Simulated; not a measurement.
# Energy profile

The step: C₂H₈Si (CC[SiH3]) + H₂O → SiH₄O ([OH][SiH3]) + C₂H₆ (CC); bonds formed: Si1–O8, C2–H7; bonds broken: Si1–C2, H7–O8 (atoms numbered as in the saddle structure below).

Si1  (-0.679, 0.779, 1.019)
C2  (-0.163, -0.800, -0.427)
C3  (0.449, -0.217, -1.689)
H4  (-1.251, 1.419, -0.214)
H5  (-0.170, 2.029, 1.680)
H6  (-1.817, 0.198, 1.766)
H7  (0.544, -0.594, 0.788)
O8  (0.715, -0.175, 1.883)
H9  (0.263, -1.801, -0.241)
H10  (-1.232, -1.001, -0.545)
H11  (-0.006, 0.745, -1.939)
H12  (1.524, -0.052, -1.575)
H13  (0.314, -0.876, -2.551)
H14  (1.508, 0.346, 2.045)
(Å)

Electronic energies by CCSD(T) at an estimated basis limit (MP2 extrapolated from triple and quadruple zeta, plus CCSD(T) − MP2 in triple zeta), on PBE0-D4/def2-TZVP structures; C2H10OSi, singlet; no counterpoise correction. Basis: def2-TZVPP and def2-QZVPP; cores frozen in the correlated methods. Extrapolation: Hartree–Fock as exp(−7.88 √X), correlation as X^−2.97.

(1) Give the profile in eV, counted from the separated reactants. (An estimate is asked for; the value comes from the calculation.)

T1 diagnostic: at most 0.011.

Answers

(1) The calculation gives:
```csv
point,eV
"separated: C2H8Si (linked as [CH3][CH2][SiH3]; Si1, C2, C3, H4, H5, H6, H9, H10, H11, H12, H13; singlet) + H2O (H7, O8, H14; singlet)",0.000
start structure,-0.088
saddle,2.091
end structure,-1.032
"separated: SiH4O (linked as [OH][SiH3]; Si1, H4, H5, H6, O8, H14; singlet) + C2H6 (linked as [CH3][CH3]; C2, C3, H7, H9, H10, H11, H12, H13; singlet)",-0.949
```

For scale, one of the runs: CCSD(T)/def2-TZVPP, 275 basis functions, launched by `dft run in.yaml --threads 8 --pin off --events-out ev --progress --plain --max-ram 19148MiB`. Hardware: 8 CPU threads of an Arm Neoverse V1, shared host. Wall time 100 s; peak host memory 7.6 GiB.
